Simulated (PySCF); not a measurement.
Constitutional and geometric isomers with formula CH3B3. All species are isolated molecules in the gas phase. One relaxed conformer stands for each flexible species; it need not be the lowest. Strings in code marks are SMILES.

These are PBE0-D3(BJ)/def2-TZVP in PySCF values and carry that method's errors. Delta-SCF ions had no search for a lower state. Excitations are Tamm–Dancoff values on a coarser integration grid. The basis has no diffuse functions, so Rydberg states are missing or too high.

```csv
species,T1 excitation (TDA) (eV),S1–T1 gap (TDA) (eV),vertical ionisation energy (Delta-SCF) (eV),HOMO–LUMO gap (eV),S1 oscillator strength
`C(=B)=BB`,2.16,0.40,?,?,0.000
`B1B2BC12`,?,0.62,10.17,?,0.002
`B1B2CB12`,0.19,0.55,8.90,2.48,0.005
`B=BB=C`,1.06,?,7.95,2.10,0.000
`BB1B=C1`,?,1.21,?,4.76,?
`BC1=BB1`,2.38,1.49,10.09,5.34,0.009
`CB1B=B1`,0.76,0.62,9.29,3.25,0.007
```

### Question
What belongs in the gaps?

### Answer

- `C(=B)=BB`, vertical ionisation energy (Delta-SCF) (eV): 9.48
- `C(=B)=BB`, HOMO–LUMO gap (eV): 4.11
- `B1B2BC12`, T1 excitation (TDA) (eV): 3.67
- `B1B2BC12`, HOMO–LUMO gap (eV): 6.04
- `B=BB=C`, S1–T1 gap (TDA) (eV): -0.70
- `BB1B=C1`, T1 excitation (TDA) (eV): 2.07
- `BB1B=C1`, vertical ionisation energy (Delta-SCF) (eV): 10.30
- `BB1B=C1`, S1 oscillator strength: 0.005
